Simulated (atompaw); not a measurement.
## An all-electron radial function and its pseudo partner (actinium)

Columns: radius, all-electron u(r) and pseudo u(r) of the 7p shell (level -9.36 eV) of actinium in the configuration [Xe] 4f14 5d10 5f0 6s2 6p6 6d1 7s0 7p0; PBE, non-relativistic, PAW (atompaw) scheme, atompaw 4.2.0.5.

```json
{"r (bohr)": "0.115", "all-electron": "-0.0829", "pseudo": "0.0117"}
{"r (bohr)": "0.231", "all-electron": "0.0727", "pseudo": "0.0461"}
{"r (bohr)": "0.346", "all-electron": "0.0982", "pseudo": "0.0997"}
{"r (bohr)": "0.462", "all-electron": "-0.0396", "pseudo": "0.1689"}
{"r (bohr)": "0.577", "all-electron": "-0.1514", "pseudo": "0.2468"}
{"r (bohr)": "0.692", "all-electron": "-0.1758", "pseudo": "0.3274"}
{"r (bohr)": "0.808", "all-electron": "-0.1262", "pseudo": "0.4050"}
{"r (bohr)": "0.923", "all-electron": "-0.0376", "pseudo": "0.4721"}
{"r (bohr)": "1.038", "all-electron": "0.0604", "pseudo": "0.5244"}
{"r (bohr)": "1.154", "all-electron": "0.1495", "pseudo": "0.5584"}
{"r (bohr)": "1.269", "all-electron": "0.2181", "pseudo": "0.5715"}
{"r (bohr)": "1.385", "all-electron": "0.2640", "pseudo": "0.5635"}
{"r (bohr)": "1.500", "all-electron": "0.2864", "pseudo": "0.5355"}
{"r (bohr)": "1.615", "all-electron": "0.2882", "pseudo": "0.4902"}
{"r (bohr)": "1.731", "all-electron": "0.2720", "pseudo": "0.4304"}
{"r (bohr)": "1.846", "all-electron": "0.2415", "pseudo": "0.3611"}
{"r (bohr)": "1.962", "all-electron": "0.1997", "pseudo": "0.2852"}
{"r (bohr)": "2.077", "all-electron": "0.1502", "pseudo": "0.2076"}
{"r (bohr)": "2.192", "all-electron": "0.0955", "pseudo": "0.1310"}
{"r (bohr)": "2.308", "all-electron": "0.0374", "pseudo": "0.0568"}
{"r (bohr)": "2.423", "all-electron": "-0.0212", "pseudo": "-0.0122"}
{"r (bohr)": "2.538", "all-electron": "-0.0794", "pseudo": "-0.0761"}
{"r (bohr)": "2.654", "all-electron": "-0.1364", "pseudo": "-0.1357"}
{"r (bohr)": "2.769", "all-electron": "-0.1903", "pseudo": "-0.1904"}
{"r (bohr)": "2.885", "all-electron": "-0.2415", "pseudo": "-0.2416"}
{"r (bohr)": "3.000", "all-electron": "-0.2886", "pseudo": "-0.2886"}
```

Question: How many radial nodes do the two functions have?

Answer: The all-electron 7p function has n − l − 1 = 5 (the table is too coarse to show those close to the nucleus); the pseudo-wave has 1, since 1 lower shell of the same l stays in the valence.

Question: Is the pseudo-wave norm-conserving?

Answer: No, it belongs to a PAW set: the norm inside the radius is not constrained, and the difference is carried by the augmentation charge.

The atompaw run behind this took 1 s (wall time) on one thread (processor not recorded).
